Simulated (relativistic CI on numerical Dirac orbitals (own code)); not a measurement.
Sensitivity of the levels of Mc⁷⁺ to α and to the nuclear radius

Calculated at this level of theory: Dirac-Coulomb-Breit CI, orbitals from a KLI potential per configuration, derivatives by finite differences, unscaled Slater integrals, QED left out (own radial code, finite nucleus).

Configuration list (outside the closed core [Rn] 5f14): 6d6 7s2, 6d8, 6d7 7s, 6d6 7s 7p, 6d7 7p, 6d7 7d, 6d6 7s 8s, 6d5 7s2 8s. Levels of other configurations are missing.

With x = (α/α₀)² − 1 an excitation energy changes as ω = ω₀ + qx; K = 2q/ω₀ is the relative enhancement. Terms are leading LS components, so labels can repeat. The field-shift factor is F = δν/δ⟨r²⟩ for the transition from the lowest level.

Lowest level 6d8 3F_4.

| Level | ω₀ (cm⁻¹) | q (cm⁻¹) | K | F (GHz/fm²) |
| --- | --- | --- | --- | --- |
| 6d8 1D_2 | 6811.1 | -21280 | -6.25 | 169 |
| 6d8 3P_0 | 27509.3 | -13060 | -0.949 | 142 |
| 6d8 3F_3 | 38717.9 | 27080 | 1.4 | 111 |
| 6d8 3P_2 | 45366.7 | -7294 | -0.322 | 379 |
| 6d8 3P_1 | 48647.5 | -16240 | -0.668 | 456 |
| 6d8 1G_4 | 54551.8 | 924.7 | 0.0339 | 299 |
| 6d7 7s 5F_5 | 59773.5 | -339000 | -11.3 | 2800 |
| 6d7 7s 5F_4 | 77113.0 | -307500 | -7.97 | 2590 |
| 6d7 7s 3P_2 | 81447.8 | -189700 | -4.66 | 1920 |
| 6d7 7s 3D_3 | 82871.1 | -332600 | -8.03 | 2780 |
| 6d8 3F_2 | 85143.7 | -73500 | -1.73 | 925 |
| 6d7 7s 3D_1 | 87299.5 | -302600 | -6.93 | 2530 |
| 6d7 7s 5F_2 | 92283.7 | -320800 | -6.95 | 2720 |
| 6d7 7s 5F_4 | 103650.8 | -301000 | -5.81 | 2770 |
| 6d7 7s 5F_3 | 105743.9 | -306000 | -5.79 | 2880 |
| 6d8 1S_0 | 109622.6 | -34620 | -0.632 | 849 |
| 6d7 7s 3G_5 | 112233.8 | -306600 | -5.46 | 2840 |
| 6d7 7s 5P_1 | 113492.4 | -296100 | -5.22 | 2790 |
| 6d7 7s 3F_3 | 118586.4 | -300600 | -5.07 | 2800 |
| 6d7 7s 3F_2 | 119878.5 | -296100 | -4.94 | 2720 |
| 6d7 7s 3H_6 | 122398.8 | -305000 | -4.98 | 2840 |
| 6d7 7s 3F_4 | 122781.2 | -294800 | -4.8 | 2750 |
| 6d7 7s 3P_1 | 124708.6 | -298100 | -4.78 | 2790 |

At this charge configurations can still be misplaced by up to about 7 % of their energy. Terms inside the open d or f shell come out 10 to 20 % too wide with unscaled integrals. Levels and lines within the n = 5 or 6 shells can be off by up to 10 % or somewhat more, and those that change n by about 2 %, since core polarisation is missing.
